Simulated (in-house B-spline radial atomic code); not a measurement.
Ionisation energies along the 64-electron series, configuration 1s2 2s2 2p6 3s2 3p6 3d10 4s2 4p6 4d10 4f14 5s2 5p1/2(2), as differences of self-consistent energies. Dirac energy differences include first-order Breit, QED and recoil terms. NIST's values go from ground level to ground level; the uncertainty of those that are theory runs from under 0.1 % in few-electron ions to several per cent in heavy many-electron ones. Computed with a B-spline radial code for spherical atoms: Dirac-Hartree-Fock, jj configuration that fills j = l - 1/2 first, finite nuclei.

A number in brackets counts the electrons of a j subshell.

| ion | configuration after | ionisation energy (eV) | IE/(q+1)² (eV) | -ε less Coulomb ΔSCF (eV) | Breit and QED recoil part (eV) | tabulated value (eV) | tabulated kind | computed minus tabulated (eV) |
| --- | --- | --- | --- | --- | --- | --- | --- | --- |
| W10+ | [Kr] 4d10 4f5/2(6) 4f7/2(7) 5s2 5p1/2(2) | 206.0 | 1.7028 | 2.2545 | 0.18014 | 208.9 | semi-empirical | -2.9 |
| Re11+ | [Kr] 4d10 4f5/2(6) 4f7/2(7) 5s2 5p1/2(2) | 240.8 | 1.6723 | - | 0.18902 | 236 | tabulated theory | 4.8 |
| Ir13+ | [Kr] 4d10 4f14 5s2 5p1/2(1) | 293.7 | 1.4984 | 0.52839 | -0.42553 | 303 | tabulated theory | -9.3 |
| Pt14+ | [Kr] 4d10 4f14 5s2 5p1/2(1) | 325.3 | 1.4458 | 0.52186 | -0.47273 | 332 | tabulated theory | -6.7 |
| Au15+ | [Kr] 4d10 4f14 5s2 5p1/2(1) | 358.3 | 1.3996 | 0.51737 | -0.52341 | 365 | tabulated theory | -6.7 |
| Hg16+ | [Kr] 4d10 4f14 5s2 5p1/2(1) | 392.7 | 1.3588 | 0.51451 | -0.57771 | 402 | tabulated theory | -9.3 |
| Tl17+ | [Kr] 4d10 4f14 5s2 5p1/2(1) | 428.5 | 1.3225 | 0.51298 | -0.63575 | 439 | tabulated theory | -10.5 |
| Pb18+ | [Kr] 4d10 4f14 5s2 5p1/2(1) | ? | ? | ? | ? | ? | tabulated theory | ? |
| Bi19+ | [Kr] 4d10 4f14 5s2 5p1/2(1) | 504.3 | 1.2607 | 0.51303 | -0.76367 | 520 | tabulated theory | -15.7 |
| Po20+ | [Kr] 4d10 4f14 5s2 5p1/2(1) | 544.3 | 1.2342 | 0.5143 | -0.83386 | 560 | tabulated theory | -15.7 |
| At21+ | [Kr] 4d10 4f14 5s2 5p1/2(1) | 585.7 | 1.2101 | 0.51625 | -0.90843 | 600 | tabulated theory | -14.3 |
| Rn22+ | [Kr] 4d10 4f14 5s2 5p1/2(1) | 628.5 | 1.1881 | 0.51879 | -0.98755 | 640 | tabulated theory | -11.5 |
| Fr23+ | [Kr] 4d10 4f14 5s2 5p1/2(1) | 672.8 | 1.168 | 0.52185 | -1.0714 | 690 | tabulated theory | -17.2 |
| Ra24+ | [Kr] 4d10 4f14 5s2 5p1/2(1) | ? | ? | ? | ? | ? | tabulated theory | ? |
| Ac25+ | [Kr] 4d10 4f14 5s2 5p1/2(1) | ? | ? | ? | ? | ? | tabulated theory | ? |
| Th26+ | [Kr] 4d10 4f14 5s2 5p1/2(1) | 814.3 | 1.117 | 0.5338 | -1.3537 | 830 | tabulated theory | -15.7 |
| Pa27+ | [Kr] 4d10 4f14 5s2 5p1/2(1) | 864.4 | 1.1026 | 0.53858 | -1.4588 | 880 | tabulated theory | -15.6 |
| U28+ | [Kr] 4d10 4f14 5s2 5p1/2(1) | 916.1 | 1.0893 | 0.54371 | -1.5697 | 930 | tabulated theory | -13.9 |

(1) Fill in the row of Pb18+.

(2) Fill in the row of Ra24+.

(3) Fill in the row of Ac25+.

Results:

(1) ionisation energy (eV): 465.7; IE/(q+1)² (eV): 1.29; -ε less Coulomb ΔSCF (eV): 0.51254; Breit and QED recoil part (eV): -0.69769; tabulated value (eV): 478; computed minus tabulated (eV): -12.3.

(2) ionisation energy (eV): 718.5; IE/(q+1)² (eV): 1.1496; -ε less Coulomb ΔSCF (eV): 0.52541; Breit and QED recoil part (eV): -1.1603; tabulated value (eV): 740; computed minus tabulated (eV): -21.5.

(3) ionisation energy (eV): 765.7; IE/(q+1)² (eV): 1.1326; -ε less Coulomb ΔSCF (eV): 0.5294; Breit and QED recoil part (eV): -1.2543; tabulated value (eV): 780; computed minus tabulated (eV): -14.3.

Run times: 36 timed runs behind this took 0.75 to 1.4 s of wall time each (median 1.1 s), on one thread (processor not recorded).
